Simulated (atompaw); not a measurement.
# Logarithmic derivatives: indium (In), PAW (atompaw)

```
Element                 : In (Z = 49)
Generator               : atompaw 4.2.0.5
Type                    : PAW
Functional              : PBE
Relativity              : scalar-relativistic
Frozen core             : [Kr]
Valence charge          : 13
Reference configuration : 4d10 5s2 5p0 (charge +1)
Partial waves           : 5s (bound): rc 2.90 bohr; 5s channel at 1.3 Ry: rc 2.90 bohr; 5p (bound, empty): rc 2.70 bohr; 5p channel at -0.15 Ry: rc 2.70 bohr; 4d (bound): rc 2.90 bohr; 4d channel at -0.25 Ry: rc 1.60 bohr; 4f channel at -0.1 Ry: rc 2.90 bohr; 4f channel at 1.05 Ry: rc 2.90 bohr
Local potential         : bessel scheme, radius 2.15 bohr
Core correction         : smooth core density matched at 2.50 bohr
Augmentation charge     : besselshape compensation charge, radius 2.40 bohr; PAW radius 2.90 bohr; waves and projectors: custom polynom2 7 10 vanderbiltortho
```

The phase is arctan(r·u′/u) with u = r·R(r), unwrapped; energies in Ry, scanned from -4 to 5 Ry. A pole is an energy at which the radial function vanishes at the test radius. The pseudo phase is shifted by a multiple of π to meet the all-electron one at the reference energy, and phase errors are pseudo minus all-electron; the curves can meet again beyond the range given. Levels narrower than the energy grid can be missing from the lists of poles.

```json
{"channel": "s", "radius (bohr)": "2.92", "reference energy (Ry)": "-1.10", "poles, all-electron": "-0.20", "poles, pseudo": "-0.20, 3.76", "unbroken range about the reference energy with phases within 0.05 rad": "below 2.2", "phase error 1 Ry above the reference energy (rad)": "-0.001"}
{"channel": "p", "radius (bohr)": "2.92", "reference energy (Ry)": "-0.62", "poles, all-electron": "0.84", "poles, pseudo": "0.84", "unbroken range about the reference energy with phases within 0.05 rad": "below 3.0", "phase error 1 Ry above the reference energy (rad)": "-0.000"}
{"channel": "d", "radius (bohr)": "2.92", "reference energy (Ry)": "-1.92", "poles, all-electron": "-1.86, 2.75", "poles, pseudo": "-1.86, 3.35", "unbroken range about the reference energy with phases within 0.05 rad": "below 0.6", "phase error 1 Ry above the reference energy (rad)": "+0.001"}
{"channel": "f", "radius (bohr)": "2.92", "reference energy (Ry)": "-0.10", "poles, all-electron": "2.13", "poles, pseudo": "2.16", "unbroken range about the reference energy with phases within 0.05 rad": "below 2.7", "phase error 1 Ry above the reference energy (rad)": "+0.000"}
```

Phases in the s channel:

```
E (Ry)  all-electron  pseudo
 -4.00         1.359   1.357
 -3.52         1.334   1.333
 -3.04         1.298   1.297
 -2.56         1.240   1.238
 -2.08         1.117   1.115
 -1.60         0.703   0.700
 -1.12        -0.887  -0.887
 -0.64        -1.428  -1.428
 -0.16        -1.580  -1.581
  0.32        -1.665  -1.666
  0.80        -1.739  -1.739
  1.28        -1.828  -1.828
  1.76        -1.977  -1.979
  2.24        -2.348  -2.397
  2.72        -3.446  -3.739
  3.20        -4.205  -4.418
  3.68        -4.441  -4.673
  4.16        -4.547  -5.085
  4.64        -4.608  -7.283
```

Cost: the atompaw run behind this took 1.5 s (wall time) on one thread (processor not recorded).
